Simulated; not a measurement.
Reactions of CH₃BClNO (`BOC(=N)Cl`).

Computed with an electronic-structure code on PBE0-D4/def2-TZVP structures; ΔE is electronic, products minus reactants. CCSD(T)/CBS adds triple-zeta CCSD(T) − MP2 to the extrapolated MP2 energy (def2 sets, frozen cores). This one scheme is used for every species. Functionals use def2-TZVPP. Elements past krypton have def2 core potentials. For Sn outer-core shells are correlated without core-valence functions, which leaves a few kJ/mol of doubt a bond. One conformer a species, not always the lowest.

| reaction | HF/CBS(def2) (eV) | ωB97M-V (eV) | PBE0-D4 (eV) | ωB97X-V (eV) |
| --- | --- | --- | --- | --- |
| `BOC(=N)Cl` + CH₃OH → `COC(=N)Cl` + `BO` | -0.34 | -0.41 | -0.42 | -0.41 |
| `BOC(=N)Cl` + `CB(N)[SiH3]` → `BCB(N)[SiH3]` + `N=C(O)Cl` | 1.03 | 0.87 | 0.79 | 0.87 |
| `BOC(=N)Cl` + `[CH3][SnH2][Cl]` → `B[CH2][SnH2][Cl]` + `N=C(O)Cl` | 0.92 | 0.75 | 0.66 | 0.77 |
| `BOC(=N)Cl` + `C=N` → `BN=C` + `N=C(O)Cl` | 0.00 | -0.23 | -0.37 | -0.20 |
| `BOC(=N)Cl` + `BCBF` → `BCB(B)F` + `N=C(O)Cl` | 1.38 | 1.33 | 1.21 | 1.28 |
| `BOC(=N)Cl` + H₂O → `N=C(O)Cl` + `BO` | -0.46 | -0.47 | -0.49 | -0.47 |
| `BOC(=N)Cl` + `OC(F)Cl` → `BOC(F)Cl` + `N=C(O)Cl` | -0.26 | -0.25 | -0.27 | -0.25 |
| `BOC(=N)Cl` + H–F → `BF` + `N=C(O)Cl` | -0.58 | -0.48 | -0.47 | -0.49 |

**Question.** Give the CCSD(T)/CBS values in the same order. (Best estimate.)

**Answer.** Computed: -0.40, 0.88, 0.74, -0.16, 1.32, -0.40, -0.25, -0.39 eV.

Largest T1 diagnostic: 0.016, for `BN=C`.

Wall times of runs on species here (2 to 14 atoms): PBE0-D4/def2-TZVPP single point (18 runs), 0.15 to 6.5 s each; wB97X-V/def2-TZVPP single point (18 runs), 0.4 to 16 s each; PBE0-D4/def2-TZVP relaxation (18 runs), 0.76 to 91 s each; PBE0-D4/def2-TZVP vibrational analysis (17 runs), 0.8 s to 3.9 min each. They ran on 2 to 4 threads of various Arm Neoverse and Intel Xeon processors (where recorded). Some hosts were shared, and the program was a development build.
